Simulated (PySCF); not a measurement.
# Ions at one geometry of [Y(ox)]+

PySCF 2.14.0, RKS PBE0, Y def2-SVP with ECP28, O def2-SVP, C def2-SVP; non-relativistic Hamiltonian with scalar-relativistic core potentials where named; density fitting; no spin-orbit coupling; singlets restricted, open shells unrestricted. The geometry is relaxed for charge +1, singlet, vacuum:

```xyz
7

Y     0.0000    0.0000   -1.1976
O     1.2506    0.0000    0.3299
O    -1.2506    0.0000    0.3299
C     0.7845    0.0000    1.6223
C    -0.7845    0.0000    1.6223
O     1.4500    0.0000    2.5919
O    -1.4500    0.0000    2.5919
```

Energies count from the relaxed state; an electron taken off or put on is at rest in vacuum. Charges and spins are Mulliken's.

```tsv
state	energy (eV)	spin squared	charge on Y1 (e)	spin on Y1 (e)	dipole about the centre of mass (D)
charge +1, singlet, vacuum	0.00	0.00	1.44	0.00	13.12
charge 0, doublet, vacuum	-6.56	0.75	0.66	1.03	7.39
```

What does the state charge +2, doublet, vacuum give?

energy (eV) 14.35, spin squared 0.76, charge on Y1 (e) 1.72, spin on Y1 (e) 0.01, dipole about the centre of mass (D) 8.06.

With an electron taken off (doublet) the charges change, summed by element, by Y +0.28 e, O +0.51 e, C +0.21 e. The vertical ionisation energy is 14.35 eV, against −ε(HOMO) = 12.15 eV of the relaxed state. The level lies 2.2 eV too high, as is usual for semilocal functionals and global hybrids, which keep a self-interaction error.

With an electron put on (doublet) the charges change, summed by element, by Y -0.78 e, O -0.20 e, C -0.02 e. The vertical electron affinity is 6.56 eV, against −ε(LUMO) = 8.06 eV of the relaxed state.

Open shells may have lower solutions than those found.

Cost: 4 timed runs behind this (inputs of 7 atoms) needed 6.2 to 54 s of wall time each, on 2 threads of Arm Neoverse V2. The hosts were shared, so the times are rough.
